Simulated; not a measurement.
C18H28N, a doped nanocrystal cut from the lattice of diamond (N on an inner site). The state is a doublet with charge 0. Geometry PBE-D4/def2-SVP, that of the charge +1 singlet; atoms count from 1.

Cartesian coordinates in Å:
```
C 0.688 1.098 0.860
C -2.765 -0.075 1.168
C 2.938 -0.001 0.603
C -0.514 -1.167 0.889
C 2.197 1.758 -1.044
C -1.247 0.567 -0.735
C 1.071 -0.493 -1.011
C -2.369 -1.686 -0.731
C 1.894 0.512 1.609
C 1.156 2.260 -0.029
C 3.405 1.163 -0.293
C -1.545 -0.654 1.905
C -2.280 1.082 0.279
N 0.000 0.001 0.001
C -3.404 -1.169 0.289
C 2.277 -1.084 -0.266
C -1.153 -2.258 0.018
C 1.539 0.665 -1.903
C -1.889 -0.519 -1.610
H -0.071 1.450 1.577
H -3.503 0.302 1.904
H 3.802 -0.434 1.148
H 0.370 -1.566 1.413
H 2.525 2.596 -1.691
H -0.884 1.397 -1.363
H 0.583 -1.270 -1.621
H -2.821 -2.474 -1.367
H 2.316 1.330 2.228
H 1.593 -0.279 2.325
H 1.602 3.020 0.645
H 0.308 2.766 -0.531
H 3.895 1.947 0.323
H 4.167 0.806 -1.017
H -1.104 0.083 2.606
H -1.839 -1.522 2.529
H -1.885 1.923 0.883
H -3.121 1.505 -0.308
H -3.765 -2.006 0.924
H -4.291 -0.764 -0.239
H 1.999 -1.975 0.331
H 2.983 -1.450 -1.039
H -1.464 -3.073 0.703
H -0.421 -2.715 -0.677
H 0.713 1.073 -2.520
H 2.268 0.241 -2.624
H -2.746 -0.046 -2.132
H -1.206 -0.864 -2.411
```

Single mean-field runs in def2-TZVP are fitted with def2-universal-jkfit.

Q: Estimate the Mulliken populations of the heavy atoms from the PBE0/def2-TZVP orbitals of the program.

A: 
| atom | charge (e) | spin (α − β) |
| --- | --- | --- |
| C1 | -0.10 | 0.05 |
| C2 | 0.05 | 0.06 |
| C3 | 0.05 | 0.06 |
| C4 | -0.10 | 0.05 |
| C5 | 0.05 | 0.06 |
| C6 | -0.10 | 0.05 |
| C7 | -0.10 | 0.05 |
| C8 | 0.05 | 0.06 |
| C9 | -0.12 | -0.20 |
| C10 | -0.12 | -0.20 |
| C11 | -0.20 | -0.09 |
| C12 | -0.12 | -0.20 |
| C13 | -0.12 | -0.20 |
| N14 | 0.22 | -0.01 |
| C15 | -0.20 | -0.09 |
| C16 | -0.12 | -0.20 |
| C17 | -0.12 | -0.20 |
| C18 | -0.12 | -0.20 |
| C19 | -0.12 | -0.20 |
Mulliken values and Mayer orders depend strongly on the basis.

Q: Where does the spin sit?

A: Summed by element: C -1.38, N -0.01, H 2.39, of 1 unpaired in all. Largest on single atoms: C12 -0.20, C13 -0.20, C18 -0.20.

Q: And the Mayer bond orders between bonded heavy atoms (over 0.3)?

A: C1–C9 1.00 (1.54 Å); C1–C10 1.00 (1.54 Å); C1–N14 0.86 (1.55 Å); C2–C12 1.00 (1.54 Å); C2–C13 1.00 (1.54 Å); C2–C15 1.01 (1.54 Å); C3–C9 1.00 (1.54 Å); C3–C11 1.01 (1.54 Å); C3–C16 1.00 (1.54 Å); C4–C12 1.00 (1.54 Å); C4–N14 0.86 (1.55 Å); C4–C17 1.00 (1.54 Å); C5–C10 1.00 (1.54 Å); C5–C11 1.01 (1.54 Å); C5–C18 1.00 (1.54 Å); C6–C13 1.00 (1.54 Å); C6–N14 0.86 (1.55 Å); C6–C19 1.00 (1.54 Å); C7–N14 0.86 (1.55 Å); C7–C16 1.00 (1.54 Å); C7–C18 1.00 (1.54 Å); C8–C15 1.01 (1.54 Å); C8–C17 1.00 (1.54 Å); C8–C19 1.00 (1.54 Å).
